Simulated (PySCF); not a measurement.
# AcH₃: umbrella curve

Method: PySCF, PBE0, basis Ac Stuttgart RSC 1997 with ECP60, H def2-TZVP (scalar-relativistic core potentials, no spin–orbit coupling, density fitting).

Rigid scan from the singlet minimum (Ac–H 2.178 Å (×3); H–Ac–H 106.3° (×3)). Coordinate: angle between each bond and the threefold axis, bonds fixed. Energies in kJ/mol from the minimum.

```
angle of the bonds to the threefold axis (°)  E (kJ/mol)  dipole size (D)
                                          55        18.1             7.93
                                          60         6.2             7.22
                                          65         0.7             6.37
                                          70         0.5             5.37
                                          75         4.2             4.23
                                          80         9.6             2.94
                                          85        14.3             1.51
                                          90        16.1             0.00
```

With the bonds held, the planar shape lies 16.1 kJ/mol from the minimum.

With an element this heavy the missing spin–orbit coupling can shift these numbers.

Time and hardware: the PySCF run behind this (4 atoms in its input) needed 16 s of wall time on 2 threads of Arm Neoverse V1. The host was shared with other jobs.
